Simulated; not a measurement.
Species: a nucleus of charge 87.4 with 87 electrons. Configuration: [Rn] 7s1. All-electron calculation, Dirac Kohn-Sham, PBE, spin-unpolarised, spherical densities, finite nucleus; Fermi nuclear charge, rms radius 5.6951 fm. Program: a radial shooting solver on a logarithmic mesh with Libxc functionals.

Radial electron density D(r) = 4 pi r^2 rho(r):

| r (bohr) | D(r) (e/bohr) |
|---|---|
| 0.001521 | 30.60 |
| 0.002095 | 45.36 |
| 0.002908 | 65.24 |
| 0.004005 | 88.21 |
| 0.00556 | 111.7 |
| 0.007718 | 128.4 |
| 0.01063 | 131.5 |
| 0.01475 | 122.3 |
| 0.02032 | 116.5 |
| 0.02821 | 133.4 |
| 0.03884 | 161.9 |
| 0.05392 | 160.4 |
| 0.07485 | 134.8 |
| 0.1031 | 148.3 |
| 0.1431 | 153.2 |
| 0.1971 | 103.1 |
| 0.2736 | 105.1 |
| 0.3767 | 99.85 |
| 0.523 | 48.80 |
| 0.726 | 32.84 |
| 0.9998 | 21.45 |
| 1.388 | 10.10 |
| 1.911 | 5.904 |
| 2.653 | 2.522 |
| 3.654 | 0.7465 |
| 5.072 | 0.2724 |
| 7.041 | 0.08371 |
| 9.697 | 0.01073 |
| 13.46 | 0.0003291 |

D(r) has 4 maxima, at r = 0.00966, 0.0452, 0.126, 0.316 bohr, and minima at 0.0195, 0.0804, 0.226 bohr, inside which lie 2.06, 11.00, 30.08 electrons.

The calculation behind this needed 0.18 s of wall time on one thread (processor not recorded).
